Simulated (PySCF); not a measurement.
**[Y(OCH3)2]+ at several levels of theory**

Computed with PySCF 2.14.0 (density fitting, no spin-orbit coupling) at the geometry relaxed with PBE0:

```xyz
11
[Y(OCH3)2]+ (singlet)
Y     0.0000    0.0110   -0.6434
O     1.6257   -0.0024    0.4175
C     2.6243   -0.0143    1.4043
H     3.6005   -0.2499    0.9527
H     2.6924    0.9707    1.8922
H     2.3996   -0.7701    2.1733
O    -1.6257   -0.0024    0.4175
C    -2.6243   -0.0143    1.4043
H    -3.6005   -0.2499    0.9527
H    -2.3996   -0.7701    2.1733
H    -2.6924    0.9707    1.8922
```

```csv
level,basis,state,HOMO (eV),gap (eV),charge on Y1 (e),dipole about the centre of mass (D),largest force component (eV/Å)
PBE0,"Y def2-SVP with ECP28, O def2-SVP, C def2-SVP, H def2-SVP",singlet,-12.10,5.38,1.32,3.96,0.01
CAM-B3LYP,the same,singlet,-13.48,7.41,1.31,4.12,0.17
PBE0,"Y def2-TZVP with ECP28, O def2-TZVP, C def2-TZVP, H def2-TZVP",singlet,-12.14,5.38,1.58,4.12,0.34
```

Charges are Mulliken's, which hang on the basis. The relaxation used the grid (50, 194), these runs (75, 302) or, all-electron (x2c bases, spin-free X2C Hamiltonian), (99, 590).

What does wB97X with Y def2-SVP with ECP28, O def2-SVP, C def2-SVP, H def2-SVP give here?

state singlet, HOMO (eV) -14.44, gap (eV) 9.80, charge on Y1 (e) 1.36, dipole about the centre of mass (D) 4.36, largest force component (eV/Å) 0.25. Time: 8 s on 2 threads of Arm Neoverse V2 (shared host), from an already converged density.

In the first row's basis the gap widens with exact exchange: 5.4 eV for PBE0 (a fixed share); 7.4 to 9.8 eV for CAM-B3LYP, wB97X (rising or full at long range).

A frequency check found unstable modes (2, the lowest at -38 cm⁻¹), so the relaxed geometry is a saddle point, or these are noise.
